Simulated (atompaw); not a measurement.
**V PAW (atompaw): all-electron and pseudo phase curves**

atompaw 4.2.0.5 input, output lines left out:

```
V 23
LDA-PW scalarrelativistic loggrid 1500 logderivrange -7 5 301
4 4 3 0 0 0
4 1 0
3 2 3
0 0 0
c
c
v
v
c
v
v
v
2
2.40 1.75 2.40 1.80
n
n
y
0.25
n
bloechl gaussian
3 -0.5 vpsmatchnc
```

The phase is arctan(r·u′/u) with u = r·R(r), unwrapped; energies in Ry, scanned from -7 to 5 Ry. A pole is an energy at which the radial function vanishes at the test radius. The pseudo phase is shifted by a multiple of π to meet the all-electron one at the reference energy, and phase errors are pseudo minus all-electron; the curves can meet again beyond the range given. Levels narrower than the energy grid can be missing from the lists of poles.

Question: For each channel, where are the poles, and over which energies does the pseudopotential scatter like the atom?

Answer:

```json
{"channel": "s", "radius (bohr)": "2.41", "reference energy (Ry)": "-0.36", "poles, all-electron": "-5.09, 2.88", "poles, pseudo": "-5.09, 2.70", "unbroken range about the reference energy with phases within 0.05 rad": "below 4.2", "phase error 1 Ry above the reference energy (rad)": "-0.005"}
{"channel": "p", "radius (bohr)": "2.41", "reference energy (Ry)": "-0.11", "poles, all-electron": "-3.15, 3.88", "poles, pseudo": "-3.15, 3.91", "unbroken range about the reference energy with phases within 0.05 rad": "the whole range", "phase error 1 Ry above the reference energy (rad)": "+0.002"}
{"channel": "d", "radius (bohr)": "2.41", "reference energy (Ry)": "-0.40", "poles, all-electron": "-0.08", "poles, pseudo": "-0.08", "unbroken range about the reference energy with phases within 0.05 rad": "below 2.2", "phase error 1 Ry above the reference energy (rad)": "+0.000"}
```

Phases in the s channel:

```csv
E (Ry),all-electron,pseudo
-7.00,1.396,1.396
-6.52,1.387,1.386
-6.04,1.373,1.373
-5.56,1.345,1.345
-5.08,-1.615,-1.615
-4.60,-1.762,-1.762
-4.12,-1.788,-1.788
-3.64,-1.811,-1.811
-3.16,-1.837,-1.837
-2.68,-1.869,-1.870
-2.20,-1.914,-1.915
-1.72,-1.981,-1.982
-1.24,-2.092,-2.093
-0.76,-2.311,-2.311
-0.28,-2.827,-2.827
0.20,-3.707,-3.710
0.68,-4.229,-4.235
1.16,-4.451,-4.458
1.64,-4.566,-4.575
2.12,-4.638,-4.648
2.60,-4.688,-4.702
3.08,-4.729,-4.748
3.56,-4.764,-4.791
4.04,-4.797,-4.839
4.52,-4.832,-4.900
5.00,-4.873,-4.996
```

Timing: the atompaw run behind this took 7 s on one thread (processor not recorded).
